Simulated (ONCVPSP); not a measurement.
What one change does to a pseudopotential (astatine (At), ONCV)

ONCVPSP 4.0.1 input, shortened (lines: element, Z, core and valence counts, functional; n l f; lmax; l rc ep ncon nbas qcut; lloc lpopt rc5 dvloc0; l nproj debl; icmod fcfact rcfact), PBEsol, scalar-relativistic:

```
  At 85.00   12    3  -116133      upf
    1    0    2.00
    2    0    2.00
    2    1    6.00
    3    0    2.00
    3    1    6.00
    3    2   10.00
    4    0    2.00
    4    1    6.00
    4    2   10.00
    4    3   14.00
    5    0    2.00
    5    1    6.00
    5    2   10.00
    6    0    1.50
    6    1    5.50
    2
    0    1.75    0.00    4    9    3.40
    1    2.00    0.00    4    7    3.30
    2    1.15    0.00    3    6    8.00
    2    5    1.15    0.00
    0    2    2.20
    1    2    2.00
    2    0    2.80
    2    0.45    0.90
```

All-electron outer shells of the reference configuration (PBEsol, scalar-relativistic, ld1.x):

```json
{"shell": "5s", "level (eV)": "-187.37", "outermost node (bohr)": "0.43", "outermost maximum (bohr)": "0.74"}
{"shell": "5p", "level (eV)": "-117.62", "outermost node (bohr)": "0.46", "outermost maximum (bohr)": "0.81"}
{"shell": "5d", "level (eV)": "-40.38", "outermost node (bohr)": "0.49", "outermost maximum (bohr)": "0.97"}
{"shell": "6s", "level (eV)": "-19.91", "outermost node (bohr)": "0.93", "outermost maximum (bohr)": "1.70"}
{"shell": "6p", "level (eV)": "-7.01", "outermost node (bohr)": "1.07", "outermost maximum (bohr)": "2.16"}
```

Change: s: qcut 2.

Cutoffs: the cutoffs (Ha) at which the residual kinetic energy of the hardest occupied pseudo-wave falls to 1 and 0.1 mHa per electron; they do not see the model core or the augmentation charge, which bear on the density cutoff. Errors are all-electron minus pseudo energies relative to the spin-unpolarised reference configuration.

What does the change do?

The potential gets harder (31 Ha and 73 Ha → 72 Ha and 82 Ha); both files keep a bound ghost (s); the number of tests with a reliable result goes from 4 to 0.

| quantity | base | changed |
| --- | --- | --- |
| cutoff, loose | 31 Ha | 72 Ha |
| cutoff, tight | 73 Ha | 82 Ha |
| loose cutoff by channel | s 31 Ha, p 12 Ha, d 29 Ha | s 72 Ha, p 12 Ha, d 29 Ha |
| bound ghosts | s | s |
| GHOST(+) flags under 300 eV | p at 43.0 eV | p at 43.0 eV |
| tests with a reliable result | 4 of 4 | 0 of 4 |
| s: phases at 1.77 bohr within 0.05 rad from the reference energy up to (Ha; the scan ends near 5) | to the end of the scan | to the end of the scan |
| p: phases at 2.03 bohr within 0.05 rad from the reference energy up to (Ha; the scan ends near 5) | to the end of the scan | to the end of the scan |
| d: phases at 1.17 bohr within 0.05 rad from the reference energy up to (Ha; the scan ends near 5) | to the end of the scan | to the end of the scan |
| rms error of d²Exc/dni dnj with the model core, mHa | 0.81 | 0.77 |

 A true bound ghost makes a file unfit for plane-wave use even where its test errors are small: the radial tests pick states by their node count and pass the ghost by.

Run times: of two timed runs behind this, the shorter took 3.8 s of wall time and the longer 4.7 s, on one thread (processor not recorded).
